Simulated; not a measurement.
`C=C[SiH](O)[SiH](O)O` and `C=C[Si@H](O)[Si@@H](O)Cl` differ in one atom or group.

PBE0-D4/def2-TZVP geometries, multiplicity 1. Each molecule was computed in one conformer, which needn't be the lowest.

```csv
property,`C=C[SiH](O)[SiH](O)O`
size of the dipole moment (ωB97M-V/def2-TZVPP) / D,1.57
size of the dipole moment (B3LYP/def2-TZVPP) / D,1.56
HOMO energy (PBE/def2-TZVPP) / eV,-6.41
LUMO energy (PBE/def2-TZVPP) / eV,-1.76
size of the dipole moment (PBE/def2-TZVPP) / D,1.50
HOMO energy (ωB97M-V/def2-TZVPP) / eV,-9.73
```

Problem. Give the same properties after the change, and the shifts. (Estimate.)

Solution. Computed: 
| property | `C=C[Si@H](O)[Si@@H](O)Cl` | shift |
| --- | --- | --- |
| size of the dipole moment (ωB97M-V/def2-TZVPP) / D | 1.22 | -0.35 |
| size of the dipole moment (B3LYP/def2-TZVPP) / D | 1.21 | -0.35 |
| HOMO energy (PBE/def2-TZVPP) / eV | -6.33 | 0.08 |
| LUMO energy (PBE/def2-TZVPP) / eV | -1.81 | -0.05 |
| size of the dipole moment (PBE/def2-TZVPP) / D | 1.21 | -0.29 |
| HOMO energy (ωB97M-V/def2-TZVPP) / eV | -9.63 | 0.10 |

Dipoles are sizes alone; their direction can turn.

B3LYP here is the variant with VWN-RPA as its local correlation; programs differ in this.

Positive LUMOs are unbound, so they and the gaps depend on the basis.

Wall times of runs on species here (14 to 15 atoms): PBE0-D4/def2-TZVPP single point (2 runs), 1.9 to 4.6 s each; wB97M-V/def2-TZVPP single point (2 runs), 3.6 to 13 s each; PBE0-D4/def2-TZVP relaxation (2 runs), 37 to 84 s each. They ran on one NVIDIA H100 GPU, with 2 threads of AMD EPYC 7R13. The hosts and some GPUs were shared, so the times are rough. The program was a development build.
